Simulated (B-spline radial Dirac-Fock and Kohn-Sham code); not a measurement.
Electron momentum distribution of Pu²¹⁺: Compton profiles

System: the Pu²¹⁺ ion in the configuration [Xe] 4f14 5d5.

Input of the calculation (task.json; shells as n, l, electrons):

```json
{"items": [{
  "Z": 94,
  "q": 21,
  "cfg": [[1, 0, 2], [2, 0, 2], [2, 1, 6], [3, 0, 2], [3, 1, 6], [3, 2, 10], [4, 0, 2], [4, 1, 6], [4, 2, 10], [4, 3, 14], [5, 0, 2], [5, 1, 6], [5, 2, 5]],
  "A": 244,
  "rrms": 5.8948,
  "do": ["scatter"],
  "s": [0.0, 0.06, 0.08, 0.1, 0.13, 0.16, 0.2, 0.24, 0.31, 0.38, 0.48, 0.59, 0.74, 0.93, 1.16, 1.44, 1.8, 2.25, 2.81, 3.51, 4.38, 5.47, 6.83],
  "pz": [0, 0.1, 0.2, 0.3, 0.4, 0.5, 0.6, 0.8, 1.0, 1.2, 1.4, 1.6, 1.8, 2.0, 2.5, 3.0, 4.0, 5.0, 7.0, 10.0, 15.0, 20.0, 30.0, 40.0, 60.0, 100.0],
  "hv_scatter": [1000, 2000, 8047.8, 10000, 17479.3, 20000, 30000, 50000]
}]}
```

Launch: `python xray_run.py task.json out`

Method: the impulse approximation on relativistic Hartree-Fock (Dirac-Fock) wave functions, averaged over the configuration. Computed with a B-spline atomic structure program. pz is in atomic units of momentum; subshell profiles are per electron, for a selection of subshells; open shells are spread over both j values by their weights.

```
 pz   J total   J 4f5/2   J 4f7/2   J 5p3/2   J 5d5/2
  0     4.495    0.0446    0.0453     0.150     0.122
0.3     4.484    0.0446    0.0453     0.150     0.122
0.4     4.475    0.0446    0.0453     0.150     0.122
0.5     4.463    0.0446    0.0453     0.150     0.122
0.6     4.449    0.0446    0.0453     0.150     0.122
0.8     4.412    0.0446    0.0453     0.149     0.122
  1     4.364    0.0446    0.0453     0.147     0.122
1.2     4.304    0.0446    0.0453     0.143     0.121
1.4     4.231    0.0446    0.0453     0.139     0.121
1.6     4.145    0.0446    0.0453     0.133     0.119
1.8     4.047    0.0446    0.0453     0.125     0.117
  2     3.939    0.0446    0.0453     0.116     0.115
2.5     3.632    0.0446    0.0452    0.0888     0.103
  3     3.305    0.0446    0.0452    0.0616    0.0856
  4     2.727    0.0442    0.0448    0.0249    0.0455
  5     2.328    0.0430    0.0435    0.0144    0.0187
  7     1.777    0.0374    0.0375    0.0123   0.00732
 10     1.108    0.0238    0.0236   0.00320   0.00506
 15    0.5535   0.00778   0.00748   0.00144  0.000758
 20    0.3181   0.00221   0.00207  0.000682  0.000530
 30    0.1289  0.000191  0.000171  0.000105  0.000259
 40   0.06243  2.19e-05  1.87e-05  9.31e-05  7.16e-05
 60   0.02066    < 1e-6    < 1e-6  3.06e-05  5.62e-06
100  0.004955    < 1e-6    < 1e-6  2.33e-06    < 1e-6
```

J(0) = 4.495. The 5p3/2 subshell gives the largest part, 13 %.

Mean momentum ⟨p⟩ by subshell (a.u.): 1s1/2 116, 2s1/2 41.2, 2p1/2 53.4, 2p3/2 42.4, 3s1/2 20.4, 3p1/2 24.2, 3p3/2 20.9, 3d3/2 25.2, 3d5/2 24.2, 4s1/2 10.9, 4p1/2 12.3, 4p3/2 11.0, 4d3/2 12.4, 4d5/2 12.0, 4f5/2 13.2, 4f7/2 13.0, 5s1/2 5.82, 5p1/2 6.31, 5p3/2 5.78, 5d3/2 6.16, 5d5/2 6.01.
